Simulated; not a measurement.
Species: the potassium ion K3+. Configuration: [Ne] 3s2 3p4.

All-electron calculation, scalar-relativistic Kohn-Sham, LDA (Slater exchange, VWN5 correlation), spin-polarised, spherical densities, point nucleus; open shells are filled with parallel spins first. Program: a radial shooting solver on a logarithmic mesh with Libxc functionals.

Energy parts (eV):
total: -16260.104
kinetic: 16349.283
electron-nucleus: -38104.468
Hartree: 6328.708
exchange-correlation: -833.627

Orbitals (lengths in bohr, moments of r in powers of bohr; r(max) is where P^2 peaks):
orbital,occ.,eigenvalue (eV),<r^2>,r(max)
1s up,1,-3555.691,0.008878,0.05315
1s down,1,-3555.061,0.008876,0.05314
2s up,1,-394.9327,0.1791,0.3187
2s down,1,-394.2773,0.1787,0.3188
2p up,3,-322.9689,0.1524,0.2621
2p down,3,-322.1593,0.1521,0.2623
3s up,1,-73.4172,1.649,1.050
3s down,1,-70.7390,1.672,1.051
3p up,3,-55.9466,1.928,1.101
3p down,1,-53.3985,1.976,1.104

The highest occupied level is 3p down at -53.399 eV. Summed over all electrons, <r^2> = 12.37 bohr^2, which gives a Langevin (diamagnetic) susceptibility term of -9.8 x 10^-6 cm^3/mol.

Timing: the run behind this took 0.11 s of wall time on one thread (processor not recorded).
